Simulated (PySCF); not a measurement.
Intended: C₂H₆FSb, singlet, geometry from GFN2-xTB (all electrons, no relativity), CASSCF(6,4)/STO-3G (PySCF).

The PySCF input:
```python
from pyscf import gto, scf, mcscf
import numpy

mol = gto.Mole()
mol.atom = '''
    Sb   -0.047521   -0.063075    0.423837
    F    -0.980307   -1.202355   -0.971228
    C    -0.639744    1.726690   -0.642519
    H    -0.624117    1.500610   -1.701861
    H     0.057313    2.525968   -0.419745
    H    -1.638404    2.024865   -0.348828
    C     1.819869   -0.250266   -0.666153
    H     1.961873    0.611385   -1.307201
    H     1.757784   -1.147838   -1.268142
    H     2.651163   -0.335531    0.023160
'''
mol.basis = 'sto-3g'
mol.charge = 0
mol.spin = 0
mol.verbose = 4
mol.build()

mf = scf.RHF(mol)
mf.kernel()
mc = mcscf.CASSCF(mf, 6, 4)
mc.fix_spin_(ss=0.0)
mc.kernel()
occ = numpy.linalg.eigvalsh(mc.fcisolver.make_rdm1(mc.ci, mc.ncas, mc.nelecas))[::-1]
ss = mc.fcisolver.spin_square(mc.ci, mc.ncas, mc.nelecas)[0]
print('natural occupations', occ.round(4), ' <S^2>', round(ss, 4))
```

The log (banner, timings and long lists left out):

```
PySCF version 2.14.0

[INPUT] verbose = 4
[INPUT] num. atoms = 10
[INPUT] num. electrons = 78
[INPUT] charge = 0
[INPUT] spin (= nelec alpha-beta = 2S) = 0
[INPUT] symmetry False subgroup None
[INPUT] Mole.unit = angstrom
[INPUT] Symbol           X                Y                Z      unit          X                Y                Z       unit  Magmom
[...]
nuclear repulsion = 388.622051089035
number of shells = 26
number of NR pGTOs = 144
number of NR cGTOs = 48
basis = sto-3g
ecp = {}

******** <class 'pyscf.scf.hf.RHF'> ********
method = RHF
initial guess = minao
damping factor = 0
level_shift factor = 0
DIIS = <class 'pyscf.scf.diis.CDIIS'>
diis_start_cycle = 1
diis_space = 8
diis_damp = 0
SCF conv_tol = 1e-09
SCF conv_tol_grad = None
SCF max_cycles = 50
direct_scf = True
direct_scf_tol = 1e-13
Set gradient conv threshold to 3.16228e-05
Initial guess from minao.
init E= -6408.9280782102
[...]
cycle= 1 E= -6427.5743727462  delta_E= -18.6  |g|= 0.449  |ddm|= 3.63
[...]
cycle= 2 E= -6427.69824541297  delta_E= -0.124  |g|= 0.133  |ddm|=  1.1
[...]
cycle= 3 E= -6427.70589734036  delta_E= -0.00765  |g|= 0.0324  |ddm|= 0.256
[...]
cycle= 4 E= -6427.70670230428  delta_E= -0.000805  |g|= 0.00774  |ddm|= 0.0872
[...]
cycle= 5 E= -6427.70675207783  delta_E= -4.98e-05  |g|= 0.00126  |ddm|= 0.0255
[...]
cycle= 6 E= -6427.70675331102  delta_E= -1.23e-06  |g|= 0.000229  |ddm|= 0.0037
[...]
cycle= 7 E= -6427.70675336003  delta_E= -4.9e-08  |g|= 3.53e-05  |ddm|= 0.000807
[...]
cycle= 8 E= -6427.70675336119  delta_E= -1.16e-09  |g|= 7.6e-06  |ddm|= 0.000123
[...]
cycle= 9 E= -6427.70675336128  delta_E= -8.91e-11  |g|= 2.86e-06  |ddm|= 2.85e-05
[...]
Extra cycle  E= -6427.70675336127  delta_E= 1.46e-11  |g|= 1.74e-06  |ddm|= 7.31e-06
converged SCF energy = -6427.70675336127

******** <class 'pyscf.mcscf.mc1step.CASSCF'> ********
CAS (2e+2e, 6o), ncore = 37, nvir = 5
max_cycle_macro = 50
max_cycle_micro = 4
conv_tol = 1e-07
conv_tol_grad = None
orbital rotation max_stepsize = 0.02
orbital rotation threshold for CI restart = 0.01
augmented hessian ah_max_cycle = 30
augmented hessian ah_conv_tol = 1e-12
augmented hessian ah_linear dependence = 1e-14
augmented hessian ah_level shift = 1e-08
augmented hessian ah_start_tol = 2.5
augmented hessian ah_start_cycle = 3
augmented hessian ah_grad_trust_region = 3
kf_trust_region = 3
kf_interval = 4
ci_response_space = 4
ci_grad_trust_region = 3
with_dep4 0
natorb = False
canonicalization = True
sorting_mo_energy = False
[...]
CASCI E = -6427.72288270534  S^2 = 0.0000000
[...]
               |grad[o]|=0.0101  |grad[c]|=0.00191  |ddm|=0.00316  |maxRot[o]|=0.107
macro iter  26 ( 21 JK    4 micro), CASSCF E = -6427.73686453930  dE = -1.31507521e-04  S^2 = 0.0000000
               |grad[o]|=0.00693  |grad[c]|=0.00475  |ddm|=0.00386  |maxRot[o]|=0.0287
macro iter  27 ( 21 JK    4 micro), CASSCF E = -6427.73694216028  dE = -7.76209772e-05  S^2 = 0.0000000
               |grad[o]|=0.00665  |grad[c]|=0.00473  |ddm|=0.00442  |maxRot[o]|=0.0266
macro iter  28 ( 21 JK    4 micro), CASSCF E = -6427.73713244343  dE = -1.90283149e-04  S^2 = 0.0000000
               |grad[o]|=0.00648  |grad[c]|=0.00406  |ddm|=0.00437  |maxRot[o]|=0.0352
macro iter  29 ( 17 JK    4 micro), CASSCF E = -6427.73801883315  dE = -8.86389718e-04  S^2 = 0.0000000
               |grad[o]|=0.00602  |grad[c]|=0.00328  |ddm|=0.00323  |maxRot[o]|=0.0684
macro iter  30 ( 17 JK    4 micro), CASSCF E = -6427.73825139800  dE = -2.32564849e-04  S^2 = 0.0000000
               |grad[o]|=0.00287  |grad[c]|=0.00159  |ddm|=0.000664  |maxRot[o]|=0.144
macro iter  31 ( 19 JK    4 micro), CASSCF E = -6427.73829088539  dE = -3.94873896e-05  S^2 = 0.0000000
               |grad[o]|=0.000985  |grad[c]|=0.00139  |ddm|=0.000547  |maxRot[o]|=0.237
macro iter  32 ( 20 JK    4 micro), CASSCF E = -6427.73831706305  dE = -2.61776586e-05  S^2 = 0.0000000
               |grad[o]|=0.000387  |grad[c]|=0.00102  |ddm|=0.000778  |maxRot[o]|=0.265
macro iter  33 ( 11 JK    2 micro), CASSCF E = -6427.73832325479  dE = -6.19174352e-06  S^2 = 0.0000000
               |grad[o]|=0.000227  |grad[c]|=0.000793  |ddm|=0.000316  |maxRot[o]|=0.158
macro iter  34 (  3 JK    1 micro), CASSCF E = -6427.73832352436  dE = -2.69567863e-07  S^2 = 0.0000000
               |grad[o]|=5.75e-05  |grad[c]|=0.000218  |ddm|=3.29e-05  |maxRot[o]|= 0.02
macro iter  35 (  1 JK    1 micro), CASSCF E = -6427.73832352442  dE = -6.63931132e-11  S^2 = 0.0000000
               |grad[o]|=2.66e-05  |grad[c]|=1.09e-05  |ddm|=3.87e-06  |maxRot[o]|=    0
1-step CASSCF converged in  35 macro (676 JK 132 micro) steps
CASSCF canonicalization
Density matrix diagonal elements [1.96424599e+00 1.96981237e+00 7.14306603e-03 3.43472921e-02
 2.40463879e-02 4.04887953e-04]
CASSCF energy = -6427.73832352442
CASCI E = -6427.73832352442  E(CI) = -3.50010137240497  S^2 = 0.0000000
natural occupations [1.9700e+00 1.9645e+00 3.4100e-02 3.0500e-02 5.0000e-04 4.0000e-04]  <S^2> 0.0
```

Why isn't this the intended calculation, and what should change?

The numbers of orbitals and electrons are swapped; PySCF takes orbitals first. The run ends without an error, but with the wrong result: -6427.73832 Eh against -6427.74146 Eh for the correct input (1.97 kcal/mol). Mend: CASSCF(mf, 4, 6).
```diff
 mf.kernel()
-mc = mcscf.CASSCF(mf, 6, 4)
+mc = mcscf.CASSCF(mf, 4, 6)
 mc.fix_spin_(ss=0.0)
```
